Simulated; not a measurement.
`F/C=C(\[SiH3])S` → `C[Si]1(F)CS1`  (isomerisation)

Gas-phase electronic energies from the program, PBE0-D4/def2-TZVP geometries. CCSD(T)/CBS adds triple-zeta CCSD(T) − MP2 to the extrapolated MP2 energy (def2 sets, frozen cores). DFT in def2-TZVPP. B3LYP here is the variant with VWN-RPA as its local correlation; programs differ in this. Each species was taken in one conformer, which may not be the lowest.

```
             level  ΔE (eV)  difference from CCSD(T)/CBS
         r2SCAN-D4    -3.60                         0.00
           PBE0-D4    -3.58                         0.02
           ωB97X-V    -3.52                         0.08
           ωB97M-V    -3.56                         0.04
            B2PLYP    -3.50                         0.10
               PBE    -3.43                         0.17
            r2SCAN    -3.61                        -0.01
             B3LYP    -3.38                         0.22
     HF/def2-TZVPP    -3.40                         0.20
SCS-MP2/def2-TZVPP    -3.56                         0.04
   CCSD/def2-TZVPP    -3.52                         0.08
    MP2/def2-QZVPP    -3.79                        -0.19
SCS-MP2/def2-QZVPP    -3.62                        -0.02
      HF/CBS(def2)    -3.41                         0.19
     MP2/CBS(def2)    -3.83                        -0.23
    CCSD/CBS(def2)    -3.62                        -0.02
       CCSD(T)/CBS    -3.60                            0
```

Largest T1 diagnostic among the species: 0.013.

From PBE to PBE0 (25 % exact exchange), in def2-TZVPP and without D4, ΔE moves by −0.16 eV. In def2-TZVPP, CCSD(T) changes the Hartree–Fock value by −0.10 eV (the triples alone add +0.02 eV) and MP2 changes it by −0.33 eV.

CCSD(T)/CBS has its own doubt, a few kJ/mol and more with outer-core shells, so smaller differences from it don't rank the levels.

Wall-clock times of runs on species here (10 atoms): PBE0-D4/def2-TZVPP single point (2 runs), 2.6 to 3.2 s each; r2SCAN-D4/def2-TZVPP single point (2 runs), 3.9 to 5.5 s each; wB97X-V/def2-TZVPP single point (2 runs), 6 to 8 s each; MP2/def2-QZVPP single point (2 runs), 17 to 22 s each; PBE0-D4/def2-TZVP relaxation (2 runs), 21 to 23 s each; CCSD(T)/def2-TZVPP single point (2 runs), 1.7 to 2.3 min each. They ran on 4 threads of Arm Neoverse V1 or Arm Neoverse V2. The hosts were shared, so the times are rough. The program was a development build.
